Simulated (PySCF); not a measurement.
## CH9GeNSi2

CH9GeNSi2 is a germylene (divalent Ge1, bonded to 1 C + 1 N), neutral, singlet. The structure, one conformer, was relaxed in the gas phase by PBE0-D3(BJ)/def2-SVP. No frequency run checks that it is a minimum.

SMILES: [SiH3][CH2][Ge][NH][SiH3]

```tsv
atom	x (Å)	y (Å)	z (Å)
Ge1	-1.627	1.044	0.573
N2	-0.794	1.432	-1.023
Si3	0.813	1.088	-1.637
C4	-0.144	-0.025	1.396
Si5	-0.328	-1.877	1.112
H6	-1.377	1.973	-1.658
H7	0.924	1.686	-3.002
H8	1.077	-0.379	-1.724
H9	1.874	1.683	-0.765
H10	0.857	0.299	1.060
H11	-0.197	0.133	2.488
H12	-1.626	-2.351	1.687
H13	-0.330	-2.201	-0.348
H14	0.778	-2.648	1.761
```

Shieldings: GIAO PBE0/pcSseg-1. Shifts are against computed references at the same level: C TMS (σ 184.4 ppm), H TMS (σ 31.27 ppm), Si TMS (σ 352.0 ppm). Core levels by delta-SCF with SCAN, pcX-2 on the ionised atom and pcseg-1 elsewhere, spin-free X2C (2p3/2 is the spin-free 2p value less a third of a first-order spin-orbit splitting); from the vacuum level, for chosen atoms.

(1) Give the NMR and core-level values of the distinct atoms.

(2) Which of Si3, Si5 holds its core electrons tightest, and by how much against the loosest?

(3) By CAM-B3LYP/def2-SVPD (TDDFT singlets, Tamm-Dancoff triplets, ionisation by delta-SCF), where does absorption start, and what does vertical ionisation take?

## Answers

(1) 
```tsv
atoms	bonded to	σ (ppm)	δ (ppm)	core level (eV)
Ge1	1 C + 1 N	528.6	-	-
N2	1 Ge + 1 Si + 1 H	108.4	-	1s 404.02
Si3	1 N + 3 H	417.9	-65.9	2p3/2 106.95
C4	1 Ge + 1 Si + 2 H	158.1	26.3	1s 289.46
Si5	1 C + 3 H	433.2	-81.2	2p3/2 106.45
H6	1 N	25.70	5.57	-
H7 H8 H9	1 Si	26.37	4.90	-
H10	1 C	29.51	1.75	-
H11	1 C	29.99	1.27	-
H12 H13 H14	1 Si	27.21	4.06	-
```

Values are those of this one static structure, with the three H of a rotating XH3 group averaged; atoms that internal rotation interchanges would show their mean in an NMR spectrum.

(2) Si3 (bonded to 1 N + 3 H), by 0.49 eV over Si5 (bonded to 1 C + 3 H).

(3) The lowest singlet lies at 3.51 eV (f 0.020), the strongest of the first 6 at 6.72 eV (f 0.216), the lowest triplet at 2.41 eV; vertical ionisation takes 8.55 eV.

Shieldings and excitations lack spin-orbit coupling, which matters at and next to atoms heavier than Zn.

The 3 runs behind this took 3.6 min in all, one thread each of Arm Neoverse V1 on a shared host, launched as `OMP_NUM_THREADS=1 python cluster_run.py task.json out`.
